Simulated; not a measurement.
Ionisation ladder of platinum, from Pt to Pt6+. Each ion is in the ground configuration listed by NIST, and IE = E(next ion) - E(this ion). All-electron calculation, Dirac Kohn-Sham, LDA (Slater exchange, Perdew-Wang correlation), spin-unpolarised, spherical densities, finite nucleus; open shells fill j = l - 1/2 first; Fermi nuclear charge, rms radius 5.427 fm. Program: a radial shooting solver on a logarithmic mesh with Libxc functionals.

| species | configuration | E (hartree) | IE, Delta-SCF (eV) | -e(HOMO) (eV) | HOMO | IE, NIST (eV) | kind | error (eV) |
|---|---|---|---|---|---|---|---|---|
| Pt | [Xe] 4f14 5d9 6s1 | -18432.5877 | 9.527 | 5.833 | 5d5/2 | 8.959 | exp. | +0.568 |
| Pt+ | [Xe] 4f14 5d9 | -18432.2376 | 19.618 | 14.014 | 5d5/2 | 18.6 | exp. | +1.058 |
| Pt2+ | [Xe] 4f14 5d8 | -18431.5167 | 31.743 | 25.464 | 5d5/2 | 29 | theory | +2.743 |
| Pt3+ | [Xe] 4f14 5d7 | -18430.3502 | 45.046 | 38.216 | 5d5/2 | 43 | theory | +2.046 |
| Pt4+ | [Xe] 4f14 5d6 | -18428.6947 | 59.342 | 52.041 | 5d5/2 | 56 | theory | +3.342 |
| Pt5+ | [Xe] 4f14 5d5 | -18426.5139 | 74.500 | 66.787 | 5d5/2 | 75 | theory | -0.500 |
| Pt6+ | [Xe] 4f14 5d4 | -18423.7761 | 92.661 | 84.425 | 5d3/2 | 91 | theory | +1.661 |

Reference values: NIST Atomic Spectra Database (exp. = measured, semi-emp. = semi-empirical, theory = theoretical value adopted there). Errors are taken from the NIST values before rounding. The ionisation energy per charge of the ion left behind rises most, in proportion, at Pt2+ ([Xe] 4f14 5d8), from 9.809 to 10.581 eV. Spin polarisation and multiplet splitting are left out, so open shells lie too high by an amount that depends on their filling.

Beside tabulated values, note that spin-unpolarised runs miss the spin-polarisation part of the exchange energy of open shells.

Timing: 8 timed runs behind this took 0.11 to 2.3 s of wall time each (median 0.12 s), on one thread (processor not recorded).
